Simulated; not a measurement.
Isolated molecules relaxed with PBE0-D4/def2-TZVP; ΔE leaves out vibrations. CCSD(T)/CBS is the MP2 limit (def2-TZVPP, def2-QZVPP) plus CCSD(T) − MP2 in def2-TZVPP, frozen cores. Functionals use def2-TZVPP. B3LYP here is the variant with VWN-RPA as its local correlation; programs differ in this. One conformer a species, not always the lowest.

`C[Si@@H](O)[Si@H](O)Cl` + `C#CC(C)F` → `C[SiH](O)[SiH2]O` + `C#CC(C)(F)Cl`  (formal exchange of groups at the Si–Cl bond)

```tsv
level	ΔE (kJ/mol)
B3LYP	170.6
HF/CBS(def2)	187.4
```

Q: What does CCSD(T)/CBS give? (Best estimate.)

A: Computed: +171.0 kJ/mol. The listed levels differ from it by -0.4, 16.4 kJ/mol.

Largest T1 diagnostic among the species: 0.012.

From PBE to PBE0 (25 % exact exchange), in def2-TZVPP and without D4, ΔE moves by +7.7 kJ/mol. In def2-TZVPP, CCSD(T) changes the Hartree–Fock value by −19.6 kJ/mol (the triples alone add −4.2 kJ/mol) and MP2 changes it by −17.0 kJ/mol.

CCSD(T)/CBS has its own doubt, a few kJ/mol and more with outer-core shells, so smaller differences from it don't rank the levels.

Wall time of a run on species here: PBE0-D4/def2-TZVP vibrational analysis, 3.2 min. It ran on 2 threads of Arm Neoverse V1. Shared host; development build.
